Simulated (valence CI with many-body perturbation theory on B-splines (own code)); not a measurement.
# A CI+MBPT run for Ds87+

Calculated by configuration interaction combined with many-body perturbation theory (CI+MBPT): five valence electrons over a frozen Dirac-Fock core [Ar], radial functions for each j: 7 s, 7 p, 8 d, 6 f, 4 g, 1 h, with the one-electron correlation potential Σ1 (screened to all orders), the two-electron term Σ2, the three-electron term Σ3, Breit, model QED; selected single and double excitations, second order for the rest, scaled by the run's own slope (own B-spline code, finite nucleus).

Command, and the settings that its task file holds:

```sh
python run_cv.py task.json out
```

```
atom Ds  Z=110  mass_number=282  rms_radius_fm=6.0522
core [Ar]
valence 3d5
avg = 1
basis = M
beyond = 1
breit = 1
cap = 32000
capref = 2200
cscale = 1
de = 0.0
dress = 0
eps = 2e-08
extrap = 1
h = 0.27
hh = 1
l2 = 3
lcore = 6
maxit = 60
n2 = 5
natural = 1
nlev = 190
nno = [4, 4, 5, 4, 3, 1]
nroot = 40
nsp = [3, 3, 3, 2, 1, 0]
pt2 = 1
qed = 1
rpa = 1
s1 = 1
s2 = 1
s3 = 1
screen = 1
tol = 2e-05
whole = 1
```

Roughly how long does this run take on one core of Intel(R) Xeon(R) Processor @ 2.30GHz, and how much memory?

34 s on 1 thread of Intel(R) Xeon(R) Processor @ 2.30GHz, on a shared host, peak memory 1.1 GiB.

Log. The first blocks belong to the next ion, which gives the ionisation energy. Fields: 2J, parity (1 odd), roots, reference size, generating configurations, candidates as configurations/state functions, variational space P, stored matrix elements, Davidson steps; e2 is the range of second-order energies in hartree. The first line gives the box (bohr), its intervals, the orbitals and the steps of their self-consistent field. Window is the range of levels sought, series limit the energy at which the first omitted orbital would enter, core excitation an estimate of the first excitation out of the core, left out the lowest levels not solved, and shifts from estimates the range by which levels moved from their first estimate, all in cm⁻¹.

```
rmax 1.3 intervals 53 orbitals 59 references ['3d5', '3d4 4s', '3d4 4p'] scf 3 t 0.6
2J=0 par=0 roots 2 ref 17 generators 2 cand 2409/4463 P 1565/2871 nnz 1.6e+06 it 4
2J=0 par=0 roots 2 ref 17 generators 4 cand 857/1609 P 1925/3621 nnz 2.6e+06 it 3
   second order: generators 4 cand 497/859 e2 -0.00001 -0.00000
reference levels 1767, estimated 27, window 6969925 1/cm; series limit 78141366, core excitation 4356203
2J=5 par=0 roots 5 ref 152 generators 4 cand 3258/42444 P 480/6399 nnz 1e+07 it 5
2J=5 par=0 roots 5 ref 152 generators 4 cand 2991/38693 P 1916/25209 nnz 1.3e+08 it 7
   second order: generators 6 cand 3237/64849 e2 -0.00065 -0.00021
2J=11 par=0 roots 2 ref 67 generators 2 cand 2916/33704 P 487/6378 nnz 1.1e+07 it 4
2J=11 par=0 roots 2 ref 67 generators 3 cand 2653/29876 P 2009/24467 nnz 1.3e+08 it 5
   second order: generators 3 cand 1131/11787 e2 -0.00017 -0.00010
2J=7 par=0 roots 4 ref 137 generators 2 cand 3246/44978 P 361/6376 nnz 1.1e+07 it 5
2J=7 par=0 roots 4 ref 137 generators 3 cand 3056/41232 P 1535/24077 nnz 1.3e+08 it 5
   second order: generators 3 cand 1882/23531 e2 -0.00087 -0.00051
2J=3 par=0 roots 3 ref 127 generators 2 cand 3218/32822 P 534/6399 nnz 1e+07 it 5
2J=3 par=0 roots 3 ref 127 generators 3 cand 2907/29028 P 2289/25389 nnz 1.3e+08 it 5
   second order: generators 4 cand 2834/54882 e2 -0.00015 -0.00006
2J=9 par=0 roots 3 ref 107 generators 2 cand 3138/41418 P 393/6395 nnz 1.1e+07 it 4
2J=9 par=0 roots 3 ref 107 generators 3 cand 2926/37628 P 1631/24260 nnz 1.3e+08 it 5
   second order: generators 3 cand 1688/19763 e2 -0.00048 -0.00045
2J=1 par=0 roots 2 ref 74 generators 2 cand 2964/16973 P 911/6392 nnz 9.8e+06 it 4
2J=1 par=0 roots 2 ref 74 generators 3 cand 2391/13147 P 2553/16443 nnz 5.4e+07 it 5
   second order: generators 3 cand 749/3096 e2 -0.00002 -0.00001
2J=13 par=0 roots 1 ref 35 generators 1 cand 2254/23670 P 527/6385 nnz 1.2e+07 it 4
2J=13 par=0 roots 1 ref 35 generators 1 cand 1959/19813 P 1793/19759 nnz 9.4e+07 it 5
   second order: generators 1 cand 693/6439 e2 -0.00003 -0.00003
left out: unestimated 10959118, estimated 7535851, shifts from estimates -381 to 102
operators 1.0
```

The Davidson iterations converged.

No measured spectrum was set against this ion. As an estimate, large intervals hold to a few tenths of a per cent, small ones and those within an open d or f shell to about a per cent. Excitations out of the core, of the other parity, are not computed and may begin above about 432 eV (a cautious bound); beyond it only levels of the ground parity were kept, without lifetimes. Only levels of the ground parity were solved; by the run's estimate the other parity begins above the list, which can be wrong where configurations are misplaced.

| Item | Value |
| --- | --- |
| Valence energy | -2507.361 hartree |
| Ionisation energy | 12807 eV (NIST: 12810 ± 250 eV (theoretical)) |
| Reference configurations for the orbitals | 3d5, 3d4 4s, 3d4 4p |
| Radial orbitals | 59 |
| Box radius | 1.302 bohr |
| Largest variational space | 25389 |
| Lowest levels | (3d3/2^4 3d5/2) J=5/2 0.00, (3d3/2^3 3d5/2^2) J=5/2 [a] 437.10, (3d3/2^3 3d5/2^2) J=11/2 451.02, (3d3/2^3 3d5/2^2) J=7/2 [a] 452.82, (3d3/2^3 3d5/2^2) J=3/2 [a] 458.89, (3d3/2^3 3d5/2^2) J=9/2 463.78, (3d3/2^3 3d5/2^2) J=5/2 [b] 472.59, (3d3/2^3 3d5/2^2) J=7/2 [b] 478.83, (3d3/2^3 3d5/2^2) J=1/2 484.66, (3d3/2^3 3d5/2^2) J=3/2 [b] 515.26 eV |

Levels are named by their leading jj configuration (3d3/2^4 stands for four electrons in 3d with j = 3/2), which in mixed levels can hold well under half, so a name can repeat and another be missing. Letters in brackets count levels of one name in rising energy.
